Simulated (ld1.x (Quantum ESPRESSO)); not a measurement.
**Logarithmic derivatives: strontium (Sr), TM**

```
Element                 : Sr
Generator               : ld1.x (Quantum ESPRESSO) 7.5
Type                    : norm-conserving Troullier–Martins (Kleinman–Bylander form)
Functional              : Wu–Cohen
Relativity              : scalar-relativistic
Frozen core             : [Kr]
Valence charge          : 2
Reference configuration : 4d0 5s2 5p0
Partial waves           : 5s (bound): rc 3.70 bohr; 5p (bound, empty): rc 4.36 bohr; 4d (bound, empty): rc 2.75 bohr
Local potential         : all-electron potential smoothed inside 3.10 bohr (lloc = -1)
Core correction         : none
```

The phase is arctan(r·u′/u) with u = r·R(r), unwrapped; energies in Ry, scanned from -2 to 5 Ry. A pole is an energy at which the radial function vanishes at the test radius. The pseudo phase is shifted by a multiple of π to meet the all-electron one at the reference energy, and phase errors are pseudo minus all-electron; the curves can meet again beyond the range given. Levels narrower than the energy grid can be missing from the lists of poles. Where the grid stepped over a known ghost or core level, its pole and its step of π were put in at the level’s energy.

Task: For each channel, where are the poles, and over which energies does the pseudopotential scatter like the atom?

Result:

```json
{"channel": "s", "radius (bohr)": "4.74", "reference energy (Ry)": "-0.26", "poles, all-electron": "0.15, 2.56", "poles, pseudo": "0.11, 0.44, 2.68", "unbroken range about the reference energy with phases within 0.05 rad": "below 0.2", "phase error 1 Ry above the reference energy (rad)": "-3.038"}
{"channel": "p", "radius (bohr)": "4.74", "reference energy (Ry)": "-0.09", "poles, all-electron": "-1.68, 0.62, 3.17", "poles, pseudo": "0.51, 1.41, 3.93", "unbroken range about the reference energy with phases within 0.05 rad": "-1.7 to 0.5", "phase error 1 Ry above the reference energy (rad)": "-0.908"}
{"channel": "d", "radius (bohr)": "4.74", "reference energy (Ry)": "-0.09", "poles, all-electron": "0.05, 1.62, 4.35", "poles, pseudo": "0.05, 1.71, 4.82", "unbroken range about the reference energy with phases within 0.05 rad": "below 0.5", "phase error 1 Ry above the reference energy (rad)": "+0.055"}
```

Phases in the p channel:

```tsv
E (Ry)	all-electron	pseudo
-2.00	4.550	1.410
-1.76	4.529	1.397
-1.52	1.388	1.381
-1.28	1.363	1.360
-1.04	1.333	1.329
-0.80	1.286	1.282
-0.56	1.200	1.196
-0.32	0.984	0.980
-0.08	-0.002	-0.002
0.16	-1.202	-1.217
0.40	-1.468	-1.499
0.64	-1.578	-1.658
0.88	-1.655	-2.215
1.12	-1.737	-4.537
1.36	-1.869	-4.696
1.60	-2.269	-4.770
1.84	-3.816	-4.841
2.08	-4.399	-4.950
2.32	-4.550	-5.256
2.56	-4.621	-6.821
2.80	-4.665	-7.538
3.04	-4.697	-7.694
3.28	-4.724	-7.763
3.52	-4.750	-7.805
3.76	-4.779	-7.836
4.00	-4.813	-7.862
4.24	-4.865	-7.887
4.48	-4.961	-7.914
4.72	-5.248	-7.949
4.96	-6.734	-8.003
```

The run behind this took 2.3 s on one thread (processor not recorded).
